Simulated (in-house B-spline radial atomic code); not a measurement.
Atomic self-consistent-field run: Rn4+ (an excited or competing configuration). Computed with a B-spline radial code for spherical atoms: Dirac-Hartree-Fock, average of the jj configuration, Fermi nucleus of rms radius 5.6915 fm.

In the input, a minus or plus after the letter marks the j = l - 1/2 or j = l + 1/2 subshell.

Command:
```bash
python run_scf.py task.json out
```
Settings (nuclear radius in fm, mass in u):
```
Z                86
configuration    1s2 2s2 2p6 3s2 3p6 3d10 4s2 4p6 4d10 4f14 5s2 5p6 5d10 6s2 6p-1 10d-1
hamiltonian      dirac
method           hf
spin_polarised   False
nucleus          fermi
rms_radius       5.6915
atomic_mass      222.01758
speed_of_light   137.035999084
```

Output (hartree, bohr):
```
 radial grid: 80 intervals, B-splines of order 8, outer radius 60 bohr

 iter        energy (Eh)    residual
    1      -23593.278781    1.28e+00
    2      -23596.585954    1.21e-01
    3      -23596.748403    4.29e-02
    4      -23596.768750    1.69e-02
    5      -23596.772374    3.33e-03
    6      -23596.772572    4.92e-04
    7      -23596.772575    2.35e-04
    8      -23596.772576    2.43e-05
    9      -23596.772576    1.36e-06
   10      -23596.772576    1.12e-07

 total energy                    -23596.77258
 kinetic                           27940.6464
 electron-nucleus                 -59953.1150
 electron-electron                  8415.6960

 first-order corrections (not in the total)
   Gaunt                            32.8724
   retardation                      -3.4808
   frequency dependence             -0.7161
   self-energy                      25.4745
   Uehling                          -5.7572
   Wichmann-Kroll                    0.2824
   recoil                            0.0342

 orbital      occ     eigenvalue          <r>       <r^2>       <1/r>       r_max    small
 1s1/2      2.000     -3643.1290    0.0150432  0.00031531      109.17    0.009128  1.09e-01
 2s1/2      2.000      -670.8069    0.0624985  0.00469408     27.2408     0.05362  2.54e-02
 2p1/2      2.000      -644.3416    0.0510966  0.00328663     27.1499     0.03895  2.54e-02
 2p3/2      4.000      -543.1114    0.0604834  0.00445755     21.0719      0.0471  2.21e-02
 3s1/2      2.000      -168.8314     0.162319   0.0303033     9.97995      0.1509  8.63e-03
 3p1/2      2.000      -156.8962     0.153247    0.027478     9.87609      0.1404  8.56e-03
 3p3/2      4.000      -133.7300      0.17019   0.0336753     8.28575      0.1566  7.59e-03
 3d3/2      4.000      -114.5697     0.147631   0.0255881     8.16777      0.1213  7.45e-03
 3d5/2      6.000      -109.7611     0.152728    0.027258     7.82542      0.1257  7.19e-03
 4s1/2      2.000       -43.3076     0.356226    0.143287     4.24173      0.3379  3.01e-03
 4p1/2      2.000       -38.0141     0.356421    0.144582     4.13024      0.3351  2.91e-03
 4p3/2      4.000       -32.1110     0.390066    0.172874     3.60277      0.3667  2.57e-03
 4d3/2      4.000       -23.5435     0.391178    0.176496     3.40897      0.3567  2.36e-03
 4d5/2      6.000       -22.4330     0.401894    0.186059     3.28991      0.3664  2.26e-03
 4f5/2      6.000       -11.1883     0.403129    0.192055     2.97679      0.3196  1.90e-03
 4f7/2      8.000       -10.9220     0.408746    0.197312     2.93191       0.324  1.86e-03
 5s1/2      2.000       -10.3805     0.775389    0.671943     1.79083      0.7238  8.45e-04
 5p1/2      2.000        -8.3812     0.817873    0.751458     1.67681      0.7525  7.61e-04
 5p3/2      4.000        -7.1368     0.896699    0.902645     1.48849      0.8229  6.50e-04
 5d3/2      4.000        -4.1459       1.0412     1.23326     1.25811      0.9159  4.84e-04
 5d5/2      6.000        -3.9670      1.07065     1.30243     1.21623      0.9424  4.58e-04
 6s1/2      2.000        -2.7594      1.73925      3.3643    0.752013       1.609  1.99e-04
 6p1/2      1.000        -2.2890      1.92634     4.12952    0.671886       1.772  1.63e-04
 10d3/2     1.000        -0.2259      16.0947     289.221   0.0866301       18.03  8.76e-06
```

Run time, properties included: 1.9 s on 1 thread of Arm Neoverse V1, with other jobs on the host.

For the Dirac Hamiltonian the kinetic term is c α·p + (β - 1)c².
